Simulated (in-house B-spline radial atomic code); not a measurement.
**Binding energies in Md III (Md2+)**

NIST's tabulated ground configuration is [Rn] 5f13; each binding energy is the energy of the ion with one electron taken from that subshell, relaxed, less that of the parent. Level of theory: Dirac-Kohn-Sham PBE0, spherical fractional occupations, Fermi nucleus of rms radius 5.89206 fm; calculated with a radial B-spline atomic code at the basis-set limit. Energies include first-order Breit, QED and recoil terms.

Caution: exact exchange at fractional occupations of open shells leaves self-interaction of up to several eV.

```
subshell  X-ray name  binding energy (eV)   -ε (eV)  relaxation (eV)
      1s           K               145881  146005.6           -792.1
      2s          L1              28348.2   28350.8           -145.5
   2p1/2          L2              27508.2   27458.6           -197.1
   2p3/2          L3              21375.9   21298.8           -153.8
      3s          M1               7402.7    7395.3            -40.0
   3p1/2          M2               6990.8    6978.7            -44.4
   3p3/2          M3               5546.3    5521.9            -40.5
   3d3/2          M4               4908.4    4869.9            -50.2
   3d5/2          M5               4633.8    4592.6            -49.2
      4s          N1               2011.3    2003.5            -16.3
   4p1/2          N2               1816.6    1808.2            -16.5
   4p3/2          N3               1422.7    1409.8            -16.4
   4d3/2          N4               1116.9    1102.2            -16.8
   4d5/2          N5               1047.6    1031.7            -17.0
   4f5/2          N6                644.7     626.3            -18.3
   4f7/2          N7                625.6     606.7            -18.5
      5s          O1                482.5     476.6             -8.1
   5p1/2          O2                400.8     394.8             -8.0
   5p3/2          O3                298.8     291.1             -8.5
   5d3/2          O4                178.8     170.9             -8.1
   5d5/2          O5                163.8     155.5             -8.4
      6s          P1                85.35     79.65            -6.12
   6p1/2          P2                60.19     54.67            -5.83
   6p3/2          P3                44.17     38.53            -5.73
      5f           -                29.54     21.94            -7.48
```

Relaxation = -ε minus the binding energy without Breit, QED and recoil terms. With a density functional, K lines can miss by some tenths of a per cent, more in light atoms.

Emission lines follow as differences of binding energies, with λ = 12398.42 eV·Å / E:

| line | holes | energy (eV) | wavelength (Å) |
| --- | --- | --- | --- |
| K-L3 | 1s → 2p3/2 | 124505.4 | 0.099581 |
| K-L2 | 1s → 2p1/2 | 118373.1 | 0.10474 |
| K-M3 | 1s → 3p3/2 | 140335.0 | 0.088349 |
| L3-M5 | 2p3/2 → 3d5/2 | 16742.1 | 0.74055 |
| L2-M4 | 2p1/2 → 3d3/2 | 22599.8 | 0.54861 |
| L1-M3 | 2s → 3p3/2 | 22801.9 | 0.54375 |
| L3-M1 | 2p3/2 → 3s | 13973.2 | 0.8873 |
| L2-N4 | 2p1/2 → 4d3/2 | 26391.3 | 0.46979 |
| M5-N7 | 3d5/2 → 4f7/2 | 4008.2 | 3.0933 |
| M4-N6 | 3d3/2 → 4f5/2 | 4263.7 | 2.9079 |

Q: What screening constant σ does Moseley's law, E = (3/4)·13.6057 eV·(Z - σ)², need for K-L3?

A: σ = -9.46.

Moseley's non-relativistic formula needs a falling, then negative, screening constant for heavy elements, because relativity binds the 1s electron more strongly than the formula allows.

Q: What does it cost to remove both a 2p1/2 and a 5f electron?

A: 27556 eV, which is 17.86 eV more than the two single binding energies together.

Q: What does it cost to remove both a 1s and a 3d3/2 electron?

A: 150950 eV, which is 160.5 eV more than the two single binding energies together.

Q: What does it cost to remove both a 3d5/2 and a 5d3/2 electron?

A: 4835.3 eV, which is 22.7 eV more than the two single binding energies together.

Timing: 39 timed runs behind this took 2.5 to 4 s of wall time each (median 3.3 s), on one thread (processor not recorded).
